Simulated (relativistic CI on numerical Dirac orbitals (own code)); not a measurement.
**No4+: O4,5 absorption edge**

Computed with this model: Dirac-Coulomb-Breit CI, KLI orbitals optimised for each configuration, model QED (radiative potential, 1s self-energy scaled to tabulated hydrogen-like ionisation energies), multiplet model of core-to-valence dipole absorption, unscaled Slater integrals; configurations [Rn] 5f12 → [Xe] 4f14 5d9 5f13 6s2 6p6; 300 K; Lorentzian 0.6 eV and Gaussian 0.3 eV FWHM. Energies are those of the free ion, without screening or charge transfer. The branching ratio is the share of the lower-energy edge in the whole absorption, uncertain by about 0.02 where the edges overlap. S is read from ⟨S²⟩ = S(S + 1).

Field parameters in Wybourne normalisation; cubic f-shell fields have B⁴₄ = √(5/14) B⁴₀ and B⁶₄ = −√(7/2) B⁶₀. The field is a parameter set, without covalency.

free ion: ground-state S = 0.98, centroid 150.29 eV. Peaks (eV, height): 143.5 (35), 149.1 (51), 153.1 (100).

D3d, B20 = 4430, B40 = 4430, B43 = 3700, B60 = 1740, B63 = 1710, B66 = -1470 cm⁻¹: ground-state S = 0.98, centroid 150.36 eV. Peaks (eV, height): 143.7 (37), 149.2 (55), 153.2 (100).

C2v, B20 = 630, B22 = 1110, B40 = 640, B42 = -1100, B44 = -2170, B60 = -170, B62 = -630, B64 = -570, B66 = 1350 cm⁻¹: ground-state S = 0.98, centroid 150.34 eV. Peaks (eV, height): 143.6 (36), 149.2 (51), 153.1 (100).

D4h, B20 = -3990, B40 = 8690, B44 = 790, B60 = 1880, B64 = -3060 cm⁻¹: ground-state S = 0.97, centroid 150.29 eV. Peaks (eV, height): 143.8 (42), 149.2 (60), 153.3 (100).

Oh, B40 = -7100, B60 = 2390 cm⁻¹: ground-state S = 0.98, centroid 150.42 eV. Peaks (eV, height): 143.8 (38), 149.2 (56), 153.3 (100).

Strongest unbroadened transitions for D4h, B20 = -3990, B40 = 8690, B44 = 790, B60 = 1880, B64 = -3060 cm⁻¹:

| Energy (eV) | Relative strength |
| --- | --- |
| 143.71 | 12.2 |
| 143.72 | 18.0 |
| 143.83 | 48.9 |
| 143.84 | 16.9 |
| 143.85 | 26.3 |
| 144.94 | 7.4 |
| 149.16 | 6.7 |
| 149.24 | 100.0 |
| 149.25 | 75.4 |
| 152.80 | 18.0 |
| 152.81 | 30.4 |
| 153.10 | 6.8 |
| 153.22 | 17.9 |
| 153.28 | 35.9 |
| 153.29 | 44.6 |
| 153.36 | 45.2 |
| 153.37 | 71.5 |
| 153.40 | 69.5 |
